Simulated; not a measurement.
Computed order of ionisation of astatine. At each step one electron was removed from each of the four highest sub-shells of the ion before, moves of one valence electron (up to charge 6) and the configuration listed by NIST were tried, and the lowest configuration was kept. Calculated with a radial shooting solver on a logarithmic mesh with Libxc functionals: Dirac Kohn-Sham, PBE, spin-unpolarised, spherical densities, finite nucleus; Fermi nuclear charge, rms radius of each element as measured or else 0.836 A^(1/3) + 0.57 fm. Sub-shells are occupied by j as written (lower j first in brackets).

| species | lowest configuration found | NIST configuration | margin to the next tried (eV) | IE (eV) | NIST IE (eV) | kind |
|---|---|---|---|---|---|---|
| At | [Hg] 6p(1/2: 2, 3/2: 3) | same | - | 9.460 | 9.318 | exp. |
| At+ | [Hg] 6p(1/2: 2, 3/2: 2) | same | 3.346 | 17.414 | 17.88 | semi-emp. |
| At2+ | [Hg] 6p(1/2: 2, 3/2: 1) | same | 3.747 | 26.073 | 26.58 | semi-emp. |
| At3+ | [Hg] 6p(1/2: 2, 3/2: 0) | same | 4.170 | 39.900 | 39.650 | semi-emp. |
| At4+ | [Hg] 6p(1/2: 1, 3/2: 0) | same | 12.289 | 50.541 | 50.390 | semi-emp. |
| At5+ | [Hg] | same | 12.857 | 75.048 | 72 | theory |
| At6+ | [Xe] 4f14 5d10 6s1 | same | 13.479 | 87.717 | 85 | theory |
| At7+ | [Xe] 4f14 5d10 | same | 28.205 | 131.14 | 130 | theory |
| At8+ | [Xe] 4f14 5d(3/2: 4, 5/2: 5) | same | 4.379 | 151.00 | 149 | theory |
| At9+ | [Xe] 4f14 5d(3/2: 4, 5/2: 4) | same | 4.577 | 171.45 | 169 | theory |
| At10+ | [Xe] 4f14 5d(3/2: 4, 5/2: 3) | same | 4.779 | 192.47 | 192 | theory |
| At11+ | [Xe] 4f14 5d(3/2: 4, 5/2: 2) | same | 4.984 | 214.01 | 212 | theory |
| At12+ | [Xe] 4f14 5d(3/2: 4, 5/2: 1) | same | 5.193 | 236.06 | 236 | theory |
| At13+ | [Xe] 4f14 5d(3/2: 4, 5/2: 0) | same | 5.405 | 264.21 | 263 | theory |

Reference values: NIST Atomic Spectra Database (exp. = measured, semi-emp. = semi-empirical, theory = theoretical value adopted there). Spin polarisation and multiplet splitting are left out, so open shells lie too high by an amount that depends on their filling.

Beside tabulated values, note that spin-unpolarised runs miss the spin-polarisation part of the exchange energy of open shells.

Time and hardware: 15 timed runs behind this took 0.21 to 5.7 s of wall time each (median 0.21 s), on one thread (processor not recorded).
